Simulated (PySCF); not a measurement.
HAt at LC-ωPBE

Level: LC-ωPBE. basis H def2-TZVP, At def2-TZVP with ECP60; scalar-relativistic core potentials; PySCF 2.14.

```
state                                           : ¹Σ⁺ (singlet), closed shell
bond length                                     : 1.685 Å
harmonic wavenumber                             : 2265 cm⁻¹
force constant                                  : 3.03 mdyn/Å
rotational constant Be                          : 5.917 cm⁻¹
anharmonicity ωexe                              : 28.4 cm⁻¹
vibration–rotation constant αe                  : 0.127 cm⁻¹
well depth De to H + At                         : 2.92 eV
dissociation energy D0                          : 2.78 eV
HOMO–LUMO gap                                   : 11.36 eV
bond order (Mayer)                              : 0.99
dipole moment (positive dipole means H(−)At(+)) : -0.13 D
```

Spin–orbit coupling is left out, which matters for elements this heavy, above all for dissociation energies.
